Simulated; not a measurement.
Geometry (Å), basis def2-TZVP:
```xyz
6

Si     0.06439    -0.38592     0.25715
H     -0.15604     0.99362    -0.64405
H     -0.70712    -0.22878     1.54027
H      1.51269    -0.63101     0.57815
H     -0.46599    -1.52965    -0.50922
H     -0.22379     1.81564    -1.24587
```

Output of a run of the program:

```
Functional definition: B3LYP
integrals: 0.01 GiB planned
481 factors; their error is unknown
mean field: 0.16 GiB planned
mean field evaluation 1: about -7956.6196 eV, gradient 7.5e0 eV
mean field evaluation 2: about -7957.0170 eV, gradient 3.1e0 eV
mean field evaluation 4: about -7957.0938 eV, gradient 2.3e-1 eV
mean field evaluation 8: about -7957.1190 eV, gradient 1.8e-2 eV
mean field -7957.11895554 eV, -292.4187280872 hartree, gradient 1.6e-5 eV, S^2 0.756746; 0 other end points of the search recorded, 0 dependent functions left out
the calculation of the forces begins
reference -7957.11918434 eV, -292.4187364955 hartree; 10, 9 occupied and 57, 58 virtual orbitals, 481 factors
relax step   1: F+E_penalty+E_count = -7957.23917526 eV  Δ(F+E_penalty+E_count) = +0.000e0 eV  max|allowed force component| = 8.092e-1 eV/Å  Δτ_max = 0.0000 Å  (24 SCF iters, accepted)
these checks for a lower state are left out or cut short: starts, cluster_reference, orbital_swaps, neighbouring_geometries, increment
integrals: 0.01 GiB planned
481 factors; their error is unknown
mean field: 0.16 GiB planned
mean field evaluation 16: about -7957.1217 eV, gradient 1.9e0 eV
mean field -7957.17950222 eV, -292.4209531367 hartree, gradient 7.0e-6 eV, S^2 0.756517; 0 other end points of the search recorded, 0 dependent functions left out
the calculation of the forces begins
reference -7957.17973126 eV, -292.4209615537 hartree; 10, 9 occupied and 57, 58 virtual orbitals, 481 factors
relax step   2: F+E_penalty+E_count = -7957.30024627 eV  Δ(F+E_penalty+E_count) = -6.107e-2 eV  max|allowed force component| = 8.270e-1 eV/Å  Δτ_max = 0.0613 Å  (27 SCF iters, accepted)
these checks for a lower state are left out or cut short: starts, cluster_reference, orbital_swaps, neighbouring_geometries, increment
integrals: 0.01 GiB planned
481 factors; their error is unknown
mean field: 0.16 GiB planned
mean field -7957.34675392 eV, -292.4270995233 hartree, gradient 1.9e-5 eV, S^2 0.754253; 0 other end points of the search recorded, 0 dependent functions left out
the calculation of the forces begins
reference -7957.34699165 eV, -292.4271082598 hartree; 10, 9 occupied and 57, 58 virtual orbitals, 481 factors
relax step   3: F+E_penalty+E_count = -7957.46570640 eV  Δ(F+E_penalty+E_count) = -1.655e-1 eV  max|allowed force component| = 5.882e-1 eV/Å  Δτ_max = 0.1951 Å  (30 SCF iters, accepted)
these checks for a lower state are left out or cut short: starts, cluster_reference, orbital_swaps, neighbouring_geometries, increment
integrals: 0.01 GiB planned
481 factors; their error is unknown
mean field: 0.16 GiB planned
mean field evaluation 32: about -7957.4752 eV, gradient 1.5e-1 eV
mean field -7957.49885223 eV, -292.4326890330 hartree, gradient 2.6e-5 eV, S^2 0.753191; 0 other end points of the search recorded, 0 dependent functions left out
the calculation of the forces begins
reference -7957.49909826 eV, -292.4326980745 hartree; 10, 9 occupied and 57, 58 virtual orbitals, 481 factors
relax step   4: F+E_penalty+E_count = -7957.61465495 eV  Δ(F+E_penalty+E_count) = -1.489e-1 eV  max|allowed force component| = 8.761e-1 eV/Å  Δτ_max = 0.1943 Å  (27 SCF iters, accepted)
these checks for a lower state are left out or cut short: starts, cluster_reference, orbital_swaps, neighbouring_geometries, increment
integrals: 0.01 GiB planned
481 factors; their error is unknown
mean field: 0.16 GiB planned
mean field -7957.59341913 eV, -292.4361643024 hartree, gradient 1.8e-5 eV, S^2 0.753013; 0 other end points of the search recorded, 0 dependent functions left out
the calculation of the forces begins
reference -7957.59366888 eV, -292.4361734805 hartree; 10, 9 occupied and 57, 58 virtual orbitals, 481 factors
relax step   5: F+E_penalty+E_count = -7957.70626348 eV  Δ(F+E_penalty+E_count) = -9.161e-2 eV  max|allowed force component| = 1.018e0 eV/Å  Δτ_max = 0.1949 Å  (27 SCF iters, accepted)
these checks for a lower state are left out or cut short: starts, cluster_reference, orbital_swaps, neighbouring_geometries, increment
integrals: 0.01 GiB planned
481 factors; their error is unknown
mean field: 0.16 GiB planned
mean field -7957.67468068 eV, -292.4391506092 hartree, gradient 2.2e-5 eV, S^2 0.752485; 0 other end points of the search recorded, 0 dependent functions left out
the calculation of the forces begins
reference -7957.67493019 eV, -292.4391597785 hartree; 10, 9 occupied and 57, 58 virtual orbitals, 481 factors
relax step   6: F+E_penalty+E_count = -7957.78040704 eV  Δ(F+E_penalty+E_count) = -7.414e-2 eV  max|allowed force component| = 3.877e-1 eV/Å  Δτ_max = 0.1909 Å  (27 SCF iters, accepted)
these checks for a lower state are left out or cut short: starts, cluster_reference, orbital_swaps, neighbouring_geometries, increment
integrals: 0.01 GiB planned
481 factors; their error is unknown
mean field: 0.16 GiB planned
mean field -7957.72144103 eV, -292.4408690205 hartree, gradient 1.2e-5 eV, S^2 0.752029; 0 other end points of the search recorded, 0 dependent functions left out
the calculation of the forces begins
reference -7957.72169234 eV, -292.4408782559 hartree; 10, 9 occupied and 57, 58 virtual orbitals, 481 factors
relax step   7: F+E_penalty+E_count = -7957.82279924 eV  Δ(F+E_penalty+E_count) = -4.239e-2 eV  max|allowed force component| = 1.246e-1 eV/Å  Δτ_max = 0.1993 Å  (27 SCF iters, accepted)
these checks for a lower state are left out or cut short: starts, cluster_reference, orbital_swaps, neighbouring_geometries, increment
integrals: 0.01 GiB planned
481 factors; their error is unknown
mean field: 0.16 GiB planned
mean field evaluation 64: about -7957.7460 eV, gradient 1.2e-5 eV
mean field -7957.74604725 eV, -292.4417732823 hartree, gradient 1.2e-5 eV, S^2 0.752011; 0 other end points of the search recorded, 0 dependent functions left out
the calculation of the forces begins
reference -7957.74630125 eV, -292.4417826168 hartree; 10, 9 occupied and 57, 58 virtual orbitals, 481 factors
relax step   8: F+E_penalty+E_count = -7957.84037488 eV  Δ(F+E_penalty+E_count) = -1.758e-2 eV  max|allowed force component| = 6.132e-2 eV/Å  Δτ_max = 0.2000 Å  (27 SCF iters, accepted)
these checks for a lower state are left out or cut short: starts, cluster_reference, orbital_swaps, neighbouring_geometries, increment
integrals: 0.01 GiB planned
481 factors; their error is unknown
mean field: 0.16 GiB planned
mean field -7957.74908371 eV, -292.4418848701 hartree, gradient 1.0e-5 eV, S^2 0.751948; 0 other end points of the search recorded, 0 dependent functions left out
the calculation of the forces begins
reference -7957.74933789 eV, -292.4418942114 hartree; 10, 9 occupied and 57, 58 virtual orbitals, 481 factors
relax step   9: F+E_penalty+E_count = -7957.84197124 eV  Δ(F+E_penalty+E_count) = -1.596e-3 eV  max|allowed force component| = 4.444e-2 eV/Å  Δτ_max = 0.0546 Å  (27 SCF iters, accepted)
these checks for a lower state are left out or cut short: starts, cluster_reference, orbital_swaps, neighbouring_geometries, increment
integrals: 0.01 GiB planned
481 factors; their error is unknown
mean field: 0.16 GiB planned
mean field -7957.75120832 eV, -292.4419629484 hartree, gradient 1.8e-5 eV, S^2 0.751954; 0 other end points of the search recorded, 0 dependent functions left out
the calculation of the forces begins
reference -7957.75146340 eV, -292.4419723224 hartree; 10, 9 occupied and 57, 58 virtual orbitals, 481 factors
relax step  10: F+E_penalty+E_count = -7957.84269496 eV  Δ(F+E_penalty+E_count) = -7.237e-4 eV  max|allowed force component| = 1.097e-2 eV/Å  Δτ_max = 0.0449 Å  (23 SCF iters, accepted)
these checks for a lower state are left out or cut short: starts, cluster_reference, orbital_swaps, neighbouring_geometries, increment
integrals: 0.01 GiB planned
481 factors; their error is unknown
mean field: 0.16 GiB planned
mean field -7957.75263520 eV, -292.4420153852 hartree, gradient 1.6e-5 eV, S^2 0.751941; 0 other end points of the search recorded, 0 dependent functions left out
the calculation of the forces begins
reference -7957.75289116 eV, -292.4420247915 hartree; 10, 9 occupied and 57, 58 virtual orbitals, 481 factors
relax step  11: F+E_penalty+E_count = -7957.84293015 eV  Δ(F+E_penalty+E_count) = -2.352e-4 eV  max|allowed force component| = 5.795e-3 eV/Å  Δτ_max = 0.0420 Å  (23 SCF iters, accepted)
these checks for a lower state are left out or cut short: starts, cluster_reference, orbital_swaps, neighbouring_geometries, increment
integrals: 0.01 GiB planned
481 factors; their error is unknown
mean field: 0.16 GiB planned
mean field -7957.75302822 eV, -292.4420298284 hartree, gradient 1.2e-5 eV, S^2 0.751936; 0 other end points of the search recorded, 0 dependent functions left out
the calculation of the forces begins
reference -7957.75328450 eV, -292.4420392464 hartree; 10, 9 occupied and 57, 58 virtual orbitals, 481 factors
relax step  12: F+E_penalty+E_count = -7957.84294977 eV  Δ(F+E_penalty+E_count) = -1.962e-5 eV  max|allowed force component| = 1.171e-3 eV/Å  Δτ_max = 0.0137 Å  (23 SCF iters, accepted)
these checks for a lower state are left out or cut short: starts, cluster_reference, orbital_swaps, neighbouring_geometries, increment
integrals: 0.01 GiB planned
481 factors; their error is unknown
mean field: 0.16 GiB planned
mean field -7957.75309111 eV, -292.4420321395 hartree, gradient 2.6e-5 eV, S^2 0.751935; 0 other end points of the search recorded, 0 dependent functions left out
the calculation of the forces begins
reference -7957.75334743 eV, -292.4420415591 hartree; 10, 9 occupied and 57, 58 virtual orbitals, 481 factors
relax step  13: F+E_penalty+E_count = -7957.84295087 eV  Δ(F+E_penalty+E_count) = -1.098e-6 eV  max|allowed force component| = 3.979e-4 eV/Å  Δτ_max = 0.0024 Å  (19 SCF iters, accepted)
integrals: 0.01 GiB planned
481 factors; their error is unknown
mean field: 0.16 GiB planned
mean field evaluation 96: about -7957.7531 eV, gradient 2.6e-5 eV
mean field -7957.75309111 eV, -292.4420321395 hartree, gradient 2.6e-5 eV, S^2 0.751935; 1 other end points of the search recorded, 0 dependent functions left out
the calculation of the forces begins
reference -7957.75334743 eV, -292.4420415591 hartree; 10, 9 occupied and 57, 58 virtual orbitals, 481 factors
Total energy: -7957.84320719 eV, -292.4453438444 hartree
Atom 0 at     0.031405    -0.850002     0.584695 Å, force     0.000051     0.000017     0.000228 eV/Å
Atom 1 at    -0.205065     1.969772    -1.326044 Å, force     0.000267    -0.000383     0.000150 eV/Å
Atom 2 at    -0.668183    -0.746691     1.887792 Å, force     0.000006    -0.000023     0.000011 eV/Å
Atom 3 at     1.501634    -0.895595     0.770209 Å, force    -0.000056     0.000067    -0.000042 eV/Å
Atom 4 at    -0.446002    -2.023067    -0.186086 Å, force    -0.000068    -0.000075    -0.000132 eV/Å
Atom 5 at    -0.189652     2.579478    -1.754129 Å, force    -0.000200     0.000398    -0.000215 eV/Å
Dipole moment:    -0.001797     0.000315     0.000115 e Å
```

Question: Write an input that produces this run.

Answer: Several could match; the one computed here: 
Input:
```yaml
crystal:
  periodic: [false, false, false]
  atoms:
    - {symbol: Si, position_ang: [0.06438904, -0.38592073, 0.25715462]}
    - {symbol: H, position_ang: [-0.15603956, 0.99361510, -0.64405387]}
    - {symbol: H, position_ang: [-0.70711700, -0.22877916, 1.54027472]}
    - {symbol: H, position_ang: [1.51268613, -0.63101177, 0.57814751]}
    - {symbol: H, position_ang: [-0.46599427, -1.52965120, -0.50922143]}
    - {symbol: H, position_ang: [-0.22378768, 1.81564200, -1.24586517]}
basis:
  gaussian:
    orbitals: def2-TZVP
hamiltonian:
  xc: b3lyp
  dispersion: d3bj
magnetization: {spin_polarized: true, initial_magnetization: 1}
relax: {f_tol: 0.002, max_steps: 150}
```
